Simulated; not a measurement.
PBE against PBE0 for Ge2H4 (SMILES [GeH2]=[GeH2]). Each level is taken at its own relaxed geometries (where no basis is named, def2-TZVP; DFT functionals carry a dispersion term only where D3 is named).

The structure compared is the lowest at PBE0 among those that both levels reach and that pass the checks made (modes over 15 cm⁻¹, clear bonding, no singlet with degenerate open orbitals and, where defined, T1 under 0.022 for singlets or 0.03 for open shells and <S²> within 0.1 of the pure value). Its geometry at PBE:

```xyz
6

Ge    -1.1179    -0.0857    -0.2597
Ge     1.1157     0.0873     0.2557
H     -1.8742    -1.2532     0.4345
H     -1.9530     1.2117    -0.0692
H      1.8799     1.2520    -0.4345
H      1.9494    -1.2121     0.0731
```
Charge 0, spin multiplicity 1.

```
quantity                                                PBE  r2SCAN  B3LYP (VWN5)  PBE0
----------------------------------------------------  -----  ------  ------------  ----
triplet above singlet (kcal/mol)                       23.4    18.8          22.1   ___
mean Ge–Ge bond of the singlet (Å)                    2.299   2.266         2.302   ___
mean Ge–H bond of the singlet (Å)                     1.555   1.537         1.547   ___
highest mode of the singlet (cm⁻¹)                     2068    2147          2108   ___
harmonic zero-point energy of the singlet (kcal/mol)  17.49   18.19         17.95   ___
```

Estimate the withheld PBE0 values from the levels shown.


- triplet above singlet (kcal/mol), PBE0: 19.3
- mean Ge–Ge bond of the singlet (Å), PBE0: 2.267
- mean Ge–H bond of the singlet (Å), PBE0: 1.539
- highest mode of the singlet (cm⁻¹), PBE0: 2156
- harmonic zero-point energy of the singlet (kcal/mol), PBE0: 18.23

PBE − PBE0: triplet above singlet (kcal/mol) +4.1; mean Ge–Ge bond of the singlet (Å) +0.032; mean Ge–H bond of the singlet (Å) +0.015; highest mode of the singlet (cm⁻¹) -88; harmonic zero-point energy of the singlet (kcal/mol) -0.74.

Energy differences are electronic, without zero-point terms. Open shells are unrestricted. Singlets are unrestricted at PBE, r2SCAN, B3LYP (VWN5), PBE0. Only some starts were tried; other isomers or loose complexes may lie lower. Modes are matched by rank, not by symmetry. The multiplicity alone is fixed; the levels may sit in different spatial states. 

PBE0 is itself an approximate functional, so these are differences between two approximations. Differences are taken before rounding.
Like structures have the same bonds, angles within 12° and torsions within 30°; open shells and d-metal species must also agree within 0.045 Å and 12 % in the top mode, and such a diatomic may not be both longer by over 0.015 Å and stiffer by over 3 % at one level, to screen out the grossest mismatches of electronic state.
Bonds are judged by distance (1.2 times the sum of covalent radii, 1.32 for bridging hydrogen, 1.5 where pieces are held stiffly; atoms across a flat four-ring of two O, N, S or halogen bridges, and doubly bridged s-block atoms, are not joined).
